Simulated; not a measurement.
Reactions of CH5BSeSi, SMILES `[SeH][SiH]1BC1`.

Computed with an electronic-structure code on PBE0-D4/def2-TZVP structures; ΔE is electronic, products minus reactants. CCSD(T)/CBS adds triple-zeta CCSD(T) − MP2 to the extrapolated MP2 energy (def2 sets, frozen cores). This one scheme is used for every species. Functionals use def2-TZVPP. B3LYP here is the variant with VWN-RPA as its local correlation; programs differ in this. def2 core potentials past Kr. For Ge, In, Se outer-core shells are correlated without core-valence functions, which leaves a few kJ/mol of doubt a bond. Scalar relativity is left out up to krypton. Each species was taken in one conformer, which may not be the lowest.

| reaction | B3LYP-D4 (eV) |
| --- | --- |
| `[SeH][SiH]1BC1` + `[CH3][GeH2][Cl]` → `[CH3][GeH]([Cl])[SeH]` + `B1C[SiH2]1` | 0.06 |
| `[SeH][SiH]1BC1` + `N=C=C(F)[SiH3]` → `N=C=C(F)[SeH]` + `[SiH3][SiH]1BC1` | 1.11 |
| `[SeH][SiH]1BC1` + `N=C(O)[SiH3]` → `O[SiH]1BC1` + `N=C([SiH3])[SeH]` | 0.09 |
| `[SeH][SiH]1BC1` + `[F][In]([F])[SiH3]` → `[F][In]([F])[SeH]` + `[SiH3][SiH]1BC1` | 0.11 |
| `[SeH][SiH]1BC1` + `CC[SiH3]` → `B1C[SiH2]1` + `[SiH3]CC[SeH]` | 1.20 |
| `[SeH][SiH]1BC1` + `C[Si]1(Cl)CO1` → `C[Si]1([SeH])CO1` + `Cl[SiH]1BC1` | 0.07 |
| `[SeH][SiH]1BC1` + `[SiH3]Cl` → `Cl[SiH2][SeH]` + `B1C[SiH2]1` | 0.15 |
| `[SeH][SiH]1BC1` + `FC[SiH3]` → `FC([SiH3])[SeH]` + `B1C[SiH2]1` | 1.10 |

(1) Give the CCSD(T)/CBS values in the same order. (An estimate is asked.)

Largest T1 diagnostic: 0.016, for `[F][In]([F])[SiH3]`.

Results:

(1) Computed: 0.08, 1.17, 0.06, 0.08, 1.20, 0.06, 0.14, 1.11 eV.

Wall times of runs on species here (5 to 12 atoms): PBE0-D4/def2-TZVPP single point (21 runs), 1.1 to 16 s each; PBE0-D4/def2-TZVP vibrational analysis (15 runs), 13 s to 2.9 min each. They ran on 2 to 4 threads of various AMD EPYC, Arm Neoverse and Intel Xeon processors (where recorded). Some hosts were shared, so the times are rough. The program was a development build.
